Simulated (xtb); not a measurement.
C2H7O2, SMILES OCC[OH2+], charge +1. All values are semi-empirical tight-binding results from xtb (GFN2-xTB unless named), good for trends rather than for accurate numbers. Coordinates come from a GFN2-xTB optimisation. The isomer is the one that the SMILES or the coordinates give; other isomers of the formula were not compared. The values are those of a single conformer.

Optimised geometry:

Bonded distances (Å): O1–C2 1.426, O1–H5 0.964, C2–C3 1.537, C2–H6 1.094, C2–H7 1.092, C3–O4 1.457, C3–H8 1.090, C3–H9 1.091, O4–H10 1.065, O4–H11 0.974. Bond angles (°): C2–O1–H5 111.3, O1–C2–C3 103.6, O1–C2–H6 110.6, O1–C2–H7 111.2, C3–C2–H6 110.8, C3–C2–H7 111.0, H6–C2–H7 109.5, C2–C3–O4 103.9, C2–C3–H8 112.3, C2–C3–H9 110.9, O4–C3–H8 109.0, O4–C3–H9 110.4, H8–C3–H9 110.1, C3–O4–H10 96.8, C3–O4–H11 112.4, H10–O4–H11 112.2.
Charge +1, spin multiplicity 1.

Computed properties:
- orbital gap: 9.31 eV
- zero-point energy: 57.6 kcal/mol
- G − E(el) at 298.15 K (modified RRHO): 40.6 kcal/mol
- static polarisability (D4 model): 36.4 bohr³
- solvation energy, GFN2-xTB/ALPB(water): -73.3 kcal/mol
- solvation energy, GFN2-xTB/ALPB(dmf): -65.5 kcal/mol

Computed IR lines (harmonic; lines under 4 % of the strongest left out, lines within 3 cm⁻¹ merged):
ν (cm⁻¹): 275 (w), 452 (m), 973 (m), 1020 (w), 1065 (m), 1085 (w), 1110 (w), 1178 (w), 1195 (m), 1209 (w), 1270 (m), 1319 (m), 1330 (w), 2002 (vs), 3376 (m), 3532 (w) (against the strongest line: vs over 80 %, s over 45 %, m over 15 %, w over 4 %, vw less)

Give the atomic charges and the Wiberg bond orders between heavy atoms. (An estimate is asked for; the answer gives what the named calculation found.)

charges (e) O1 -0.41, C2 0.04, C3 0.02, O4 -0.25, H5 0.34, H6 0.09, H7 0.10, H8 0.13, H9 0.11, H10 0.43, H11 0.39. Bond orders O1–C2 0.98, C2–C3 1.00, C3–O4 0.90.
